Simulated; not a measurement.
Series AsH2X: PBE0-D4/def2-SVP single points on relaxed structures, gas phase. Binding counts from free atoms in the multiplicity of their measured ground term, without zero-point energy. The structures are stationary points that may keep the symmetry of their start.

Task: Estimate the order by HOMO (eV), lowest first.
A. AsH2Me (CH5As) (singlet)
B. AsH2Et (C2H7As) (singlet)
C. AsH2(OMe) (CH5AsO) (singlet)
D. AsH2(SiH3) (SiAsH5) (singlet)
E. AsH2(NMe2) (C2H8AsN) (singlet)
F. AsH2(SMe) (CH5AsS) (singlet)
G. AsH2(SiMe3) (C3H11AsSi) (singlet)

Result: D (-7.56), A (-7.16), B (-7.09), C (-7.03), G (-6.93), F (-6.62), E (-6.26).

In full:

| species | atoms | state | geometry | HOMO (eV) | LUMO (eV) | gap (eV) | binding per atom (eV) | point group (within 0.1 Å) |
| --- | --- | --- | --- | --- | --- | --- | --- | --- |
| AsH2(SiH3) (SiAsH5) | 7 | singlet | r2SCAN-D4/def2-TZVP | -7.56 | 0.45 | 8.01 | 2.66 | Cs |
| AsH2Me (CH5As) | 7 | singlet | PBE0-D4/def2-TZVP | -7.16 | 0.81 | 7.96 | 3.20 | Cs |
| AsH2(SMe) (CH5AsS) | 8 | singlet | PBE0-D4/def2-TZVP | -6.62 | -0.26 | 6.37 | 3.16 | – |
| AsH2(OMe) (CH5AsO) | 8 | singlet | B3LYP-D4/def2-TZVP | -7.03 | -0.20 | 6.83 | 3.30 | – |
| AsH2Et (C2H7As) | 10 | singlet | PBE0-D4/def2-SVP | -7.09 | 0.71 | 7.80 | 3.54 | – |
| AsH2(OEt) (C2H7AsO) | 11 | singlet | r2SCAN-D4/def2-SVP | -7.04 | -0.17 | 6.87 | 3.60 | – |
| AsH2(NMe2) (C2H8AsN) | 12 | singlet | B3LYP-D4/def2-SVP | -6.26 | 0.36 | 6.62 | 3.53 | – |
| AsH2(iPr) (C3H9As) | 13 | singlet | r2SCAN-D4/def2-SVP | -7.04 | 0.60 | 7.64 | 3.72 | Cs |
| AsH2(SiMe3) (C3H11AsSi) | 16 | singlet | PBE-D4/def2-SVP | -6.93 | 0.76 | 7.70 | 3.67 | – |
| AsH2(tBu) (C4H11As) | 16 | singlet | PBE-D4/def2-SVP | -6.98 | 0.49 | 7.47 | 3.84 | Cs |

The gap (eV) runs from 6.37 (AsH2(SMe)) to 8.01 (AsH2(SiH3)).

Run times: 30 of the runs behind this (inputs of 7 to 16 atoms) took 0.4 to 16 s of wall time each (median 2.4 s), on 2 to 4 threads of various AMD EPYC, Arm Neoverse and Intel Xeon processors. Among them: PBE0-D4/def2-SVP single point (10 runs, 7 to 16 atoms), 0.4 to 3.5 s each on 2 to 4 threads; B3LYP-D4/def2-SVP relaxation (12 atoms), 16 s on 4 threads. Each time covers all that its run computed. The hosts were shared with other jobs. The program was a development build.
